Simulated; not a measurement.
**A barrier at the coupled-cluster level**

Start structure (C$_{2}$H$_{7}$GaO, closed shell), relaxed at PBE0-D4/def2-TZVP:

Ga1  (-0.977, -0.689, 0.576)
O2  (0.710, -0.670, 1.174)
C3  (1.748, 0.054, 0.577)
H4  (-1.897, -1.589, 1.456)
C5  (-1.383, 0.373, -1.022)
H6  (2.171, 0.770, 1.293)
H7  (1.434, 0.619, -0.311)
H8  (2.554, -0.624, 0.271)
H9  (-0.778, 0.035, -1.868)
H10  (-2.435, 0.295, -1.296)
H11  (-1.146, 1.426, -0.850)
(Å)

The step: C₂H₇GaO ([CH3][O][GaH][CH3]) → CH₃Ga ([CH3][Ga]) + CH₄O ([CH3][OH]); bonds formed: O2–H4; bonds broken: Ga1–O2, Ga1–H4. Program: an electronic-structure code. Basis: def2-TZVPP and def2-QZVPP. Cores are frozen in the correlated methods. Filled d shells of the heavier atoms are correlated. The def2 sets are not built for correlating such inner shells, so the correlated values are less sure here. Extrapolation: Hartree–Fock as exp(−7.88 √X), correlation as X^−2.97. Energies below are by CCSD(T) at an estimated basis limit (MP2 extrapolated from triple and quadruple zeta, plus CCSD(T) − MP2 in triple zeta).

(1) What are the electronic barrier and the energy of the step, from the start structure to the end structure? (An estimate is asked for; the value comes from the calculation.)

The T1 diagnostic stays at or below 0.017. The restricted Hartree–Fock reference is unstable towards an unrestricted one at one or more of these structures.

Answers

(1) Computed: Barrier 2.501 eV; step energy 1.004 eV (uphill); reverse barrier, their difference, 1.496 eV. Barrier and step energy count from the start structure, the reverse barrier from the end structure.

The saddle point: One imaginary mode of 1381i cm⁻¹.
```tsv
pair	start (Å)	saddle (Å)	end (Å)
O2–H4	2.78	1.41	0.96
Ga1–O2	1.79	2.01	2.39
Ga1–H4	1.56	1.65	2.87
```

Zero-point energy (harmonic, PBE0-D4): ZPE is 2.289 eV at the start and 2.206 eV at the saddle, so the barrier goes from 2.501 to 2.418 eV.

Labels in which every atom is bracketed show which atoms are joined, not bond orders.

For scale, one of the runs: CCSD(T)/def2-TZVPP, 239 basis functions, launched by `dft run in.yaml --threads 4 --pin off --events-out ev --progress --plain --max-ram 9574MiB`. Time: 46 s of wall clock on 4 CPU threads of an Intel Xeon 6975P-C; the host was shared. Peak host memory: 5.1 GiB.
